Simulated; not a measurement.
Z-matrix (Å, degrees):
```
C
Si 1 1.873
H 1 1.092 2 110.0
H 1 1.092 2 111.1 3 -120.1
H 1 1.092 2 110.9 3 119.5
B 2 2.029 1 111.9 3 -57.0
H 2 1.496 1 110.6 3 -178.8
H 2 1.492 1 110.3 3 63.2
Cl 6 1.769 2 118.4 1 44.0
O 6 1.347 2 125.9 1 -136.5
H 10 0.961 6 113.1 2 1.1
```

Total charge 0; spin multiplicity 1.

Q: List the PBE/def2-TZVPP orbital energies in eV (the Gaussian-basis code of the program). (An estimate is asked.)

A: The calculation gave: Occupied: -2738.90, -1779.24, -511.40, -268.71, -249.48, -190.16, -190.04, -189.99, -178.70, -137.03, -93.77, -93.75, -93.74, -26.39, -20.63, -17.38, -14.50, -12.99, -10.77, -10.46, -10.10, -9.95, -9.68, -8.18, -8.06, -7.88, -7.84, -6.68. Lowest empty: -1.94, -0.43, 0.13, 0.86, 1.07, 1.33, 1.73, 1.97.
